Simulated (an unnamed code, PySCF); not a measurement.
Gas-phase reaction 5 R1 + R2 → P1 + P2 + P3 + 3 P4, each structure at its B3LYP-D3(BJ)/def2-SVP stationary point, reached from a drawn start (curvature not checked).
R1: H2 (SMILES [H][H]), charge 0, multiplicity 1.
P1, H2O (SMILES O) (charge 0, multiplicity 1):
```xyz
3

O      0.0000     0.0000     0.4007
H      0.0000     0.7570    -0.2004
H      0.0000    -0.7570    -0.2004
```
P2, HCl (SMILES Cl) (charge 0, multiplicity 1):
```xyz
2

Cl     0.000     0.000     0.645
H      0.000     0.000    -0.645
```
P3, NH3 (SMILES N) (charge 0, multiplicity 1):
```xyz
4

N      0.00000    -0.00002     0.30627
H      0.00000     0.93747    -0.10213
H      0.81190    -0.46878    -0.10212
H     -0.81190    -0.46878    -0.10212
```
P4: SiH4 (SMILES [SiH4]), charge 0, multiplicity 1.
R2, ClH8NOSi3 (SMILES [SiH3]N[SiH](Cl)O[SiH3]) (charge 0, multiplicity 1):
```xyz
14

Si     0.12847    -0.45292    -0.44940
O      1.48071     0.39434    -0.04293
Si     3.00680     0.17775     0.60386
N     -1.24867     0.35867     0.17540
Si    -2.89799     0.33384    -0.41272
Cl     0.37538    -2.36008     0.37753
H     -0.01347    -0.63046    -1.90732
H      3.74278    -0.88267    -0.13901
H      3.72651     1.47235     0.47655
H      2.90579    -0.19761     2.04157
H     -1.09579     0.81228     1.07556
H     -3.44294     1.71957    -0.50256
H     -2.86140    -0.28701    -1.76498
H     -3.80618    -0.45796     0.46833
```

P less R. No zero-point or thermal terms. One arrangement of each flexible species, with no search for the lowest.

Cores are frozen in the correlated methods.

Run with the unnamed code (Gaussian orbitals); PySCF for the D3/D4 terms. No computed number here is a measurement.

```json
[
 {"level": "HF/cc-pV(T+d)Z", "reaction energy (kJ/mol)": "271.1"},
 {"level": "PBE-D4/def2-TZVPP", "reaction energy (kJ/mol)": "295.3"},
 {"level": "B3LYP-D4/def2-TZVPP", "reaction energy (kJ/mol)": "317.4"},
 {"level": "PBE0/def2-TZVPP", "reaction energy (kJ/mol)": "269.6"},
 {"level": "PBE0-D3(BJ)/def2-TZVPP", "reaction energy (kJ/mol)": "290.2"},
 {"level": "PBE0-D4/def2-TZVPP", "reaction energy (kJ/mol)": "292.6"},
 {"level": "CCSD/cc-pV(D+d)Z", "reaction energy (kJ/mol)": "___"},
 {"level": "CCSD/cc-pV(T+d)Z", "reaction energy (kJ/mol)": "___"},
 {"level": "CCSD(T)/cc-pV(T+d)Z", "reaction energy (kJ/mol)": "___"}
]
```

Q: Complete the blanks.

A: 
- CCSD/cc-pV(D+d)Z, reaction energy (kJ/mol): 226.3
- CCSD/cc-pV(T+d)Z, reaction energy (kJ/mol): 300.2
- CCSD(T)/cc-pV(T+d)Z, reaction energy (kJ/mol): 314.0

The unnamed code is a quantum-chemistry and plane-wave program.
